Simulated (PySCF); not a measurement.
**Finite-field polarisability of Pb²⁺ (lead, charge +2)**

[Xe] 4f14 5d10 6s2, closed-shell 1S. All numbers are calculated (PySCF 2.14, scalar relativity by spin-free X2C-1e, in aug-cc-pwCVTZ-DK3 with one added diffuse shell each of s, d, f type (12s10p9d6f1g, 138 functions)). Frozen: [Xe] 4f14 5d10. Energy changes in a uniform field (μhartree):

```tsv
axis	F (au)	HF	MP2	CCSD	CCSD(T)
x	0.0036	-101.046	-99.118	-98.094	-98.094
x	0.0072	-404.215	-396.506	-392.415	-392.415
```

(1) Derive α along x at CCSD(T) from the two fields.

(2) And the mean polarisability at each level?

The same two fields give the second hyperpolarisability, to two digits from the fit; its basis error is larger: HF 370, MP2 400, CCSD 440, CCSD(T) 440 au.

Results:

(1) With ΔE = −αF²/2 − γF⁴/24, α = −(16 ΔE(F) − ΔE(2F))/(6F²) = 15.14 bohr³.

(2) HF 15.59, MP2 15.30, CCSD 15.14, CCSD(T) 15.14 bohr³.
